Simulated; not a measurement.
Reactions of C₂H₈BN, SMILES `CBCN`.

Isolated molecules relaxed with PBE0-D4/def2-TZVP; ΔE leaves out vibrations. CCSD(T)/CBS adds triple-zeta CCSD(T) − MP2 to the extrapolated MP2 energy (def2 sets, frozen cores). This one scheme is used for every species. Elements past krypton have def2 core potentials. For Ge, Te outer-core shells are correlated without core-valence functions, which leaves a few kJ/mol of doubt a bond. Scalar relativity is left out up to krypton. One conformer a species, not always the lowest.

```tsv
reaction	CCSD(T)/CBS(def2) (kJ/mol)
`CBCN` + `CNC1=CB1` → `CBC1=CB1` + `CNCN`	-4
`CBCN` + `FC=C(Cl)Cl` → `CB(Cl)CN` + `F/C=C/Cl`	-182
`CBCN` + `C#CNC` → `C#CN(C)CN` + `BC`	36
`CBCN` + `O[SiH2][SiH3]` → `CB[SiH](O)[SiH3]` + CH₃NH₂	?
`CBCN` + H₂O → `NCBO` + CH₄	-154
`CBCN` + NH₃ → `CBN` + CH₃NH₂	?
`CBCN` + `C[SiH2]B(F)F` → `CB(C)CN` + `FB(F)[SiH3]`	-11
`CBCN` + `[F][GeH2][Cl]` → `NCBCl` + `[CH3][GeH2][F]`	-19
`CBCN` → `CB(C)N`	-223
`CBCN` + H₂Te → `NC[TeH]` + `BC`	?
```

Q: Fill in the missing values. (Estimate.)

A: Computed: `CBCN` + `O[SiH2][SiH3]` → `CB[SiH](O)[SiH3]` + CH₃NH₂: +20.2 kJ/mol; `CBCN` + NH₃ → `CBN` + CH₃NH₂: -136.3 kJ/mol; `CBCN` + H₂Te → `NC[TeH]` + `BC`: +38.8 kJ/mol.

Largest T1 diagnostic: 0.014, for `FB(F)[SiH3]`.

Wall-clock times of runs on species here (3 to 15 atoms): PBE0-D4/def2-TZVP relaxation (27 runs), 0.8 to 54 s each; PBE0-D4/def2-TZVP vibrational analysis (22 runs), 0.8 s to 3.7 min each. They ran on 2 to 4 threads of various AMD EPYC and Arm Neoverse processors (where recorded). Some hosts were shared, and the program was a development build.
